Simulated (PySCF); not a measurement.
Mean polarisability (bohr³) of eight silicon and germanium compounds: PBE beside M06-2X, computed with PySCF for isolated molecules in the bases named; differences from unrounded values. The eight are the first of their class met in an unordered collection, after screening for sound electronic states; none was chosen by its value. Each molecule has one DFT geometry for both levels.

```
molecule                                        basis  M06-2X   PBE  difference
------------------------------------------  ---------  ------  ----  ----------
C2H9FOSi2, SMILES O[C@H]([SiH3])C[SiH2]F    def2-TZVP    78.8  83.7         4.9
FH7N2Si2, SMILES N[SiH2]N[SiH2]F            def2-TZVP    63.6   [?]         [?]
ClFH3NOSi, SMILES N[Si@@](O)(F)Cl           def2-TZVP    43.1  45.8         2.7
C2H7FOSi2, SMILES C[Si@H](F)C(=O)[SiH3]     def2-TZVP    78.2  84.4         6.2
C₃H₆O₂Si, SMILES O1C(OC1[SiH3])=C           def2-TZVP    68.8  72.9         4.1
C₂H₁₀O₂Si₂, SMILES C[C@@H](O[SiH3])[SiH2]O  def2-TZVP    80.9   [?]         [?]
C2H8FNSi, SMILES C[C@@H](N)[SiH2]F          def2-TZVP    57.1   [?]         [?]
C3H6FNSi, SMILES NC(F)=C=C[SiH3]            def2-TZVP    75.8  80.5         4.6
```

### Question
Some entries are withheld; supply them. (The exact figures need the calculation; the answer reports its results.)

### Answer

- FH7N2Si2, SMILES N[SiH2]N[SiH2]F, PBE: 68.4
- FH7N2Si2, SMILES N[SiH2]N[SiH2]F, difference: 4.9
- C₂H₁₀O₂Si₂, SMILES C[C@@H](O[SiH3])[SiH2]O, PBE: 86.4
- C₂H₁₀O₂Si₂, SMILES C[C@@H](O[SiH3])[SiH2]O, difference: 5.5
- C2H8FNSi, SMILES C[C@@H](N)[SiH2]F, PBE: 60.6
- C2H8FNSi, SMILES C[C@@H](N)[SiH2]F, difference: 3.5

PBE lies below M06-2X in 0 and above it in 8 of the eight; the mean signed difference is 4.6 and the largest 6.2 bohr³.
